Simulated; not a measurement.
Program: an electronic-structure code.

Input:

```yaml
crystal:
  periodic: [false, false, false]
  atoms:
    - { symbol: Si, position_ang: [-0.05078, -0.024795, -0.328871] }
    - { symbol: F, position_ang: [-0.104786, -0.017847, 1.264414] }
    - { symbol: O, position_ang: [1.53246, 0.01821, -0.864605] }
    - { symbol: C, position_ang: [2.254619, -1.186282, -0.655402] }
    - { symbol: H, position_ang: [1.738163, -2.086371, -1.029209] }
    - { symbol: H, position_ang: [3.218915, -1.102304, -1.192449] }
    - { symbol: H, position_ang: [2.440718, -1.39375, 0.411775] }
    - { symbol: O, position_ang: [-0.772339, 1.300103, -0.976167] }
    - { symbol: C, position_ang: [-2.185844, 1.365189, -0.830124] }
    - { symbol: H, position_ang: [-2.488056, 1.558476, 0.194435] }
    - { symbol: H, position_ang: [-2.569055, 2.191569, -1.431853] }
    - { symbol: H, position_ang: [-2.683742, 0.429726, -1.146943] }
    - { symbol: O, position_ang: [-0.780772, -1.38564, -0.894864] }
    - { symbol: C, position_ang: [-1.390347, -2.300035, 0.023501] }
    - { symbol: H, position_ang: [-0.652043, -2.712058, 0.737233] }
    - { symbol: H, position_ang: [-2.2086, -1.837711, 0.598215] }
    - { symbol: H, position_ang: [-1.853001, -3.129262, -0.527896] }
basis:
  gaussian: { orbitals: STO-3G }
hamiltonian:
  xc: hf
md:
  timestep: 1.0
  n_steps: 25
  ensemble: nve
  temperature: 200.0
  initial_velocities: maxwell_boltzmann
  seed: 914103
  dt: 0.5
```

Launched with:

```bash
$ dft run input.yaml --threads 1 --pin off --max-ram 2048MiB --backend cpu --events-out ev --progress --plain --runs-dir out
```

What happens when this is run?

The program refused the input.

```
Error: YAML parse error: error: line 32 column 3: unknown field `dt`, expected one of timestep, n_steps, ensemble, temperature, temperature_schedule, friction, pressure, stress_2d, fix_cell, beads, quantum_up_to, nose_hoover, initial_velocities, initial_site_velocities, seed, constraints, density_extrapolation, masses
  --> <input>:32:3
   |
30 |   initial_velocities: maxwell_boltzmann
31 |   seed: 914103
32 |   dt: 0.5
   |   ^ unknown field `dt`, expected one of timestep, n_steps, ensemble, temperature, temperature_schedule, friction, pressure, stress_2d, fix_cell, beads, quantum_up_to, nose_hoover, initial_velocities, initial_site_velocities, seed, constraints, density_extrapolation, masses
```

The run behind this (17 atoms in its input) lasted 0.02 s of wall time on one thread of Intel Xeon 6975P-C (Granite Rapids). The host was shared with other jobs. The program was a development build.
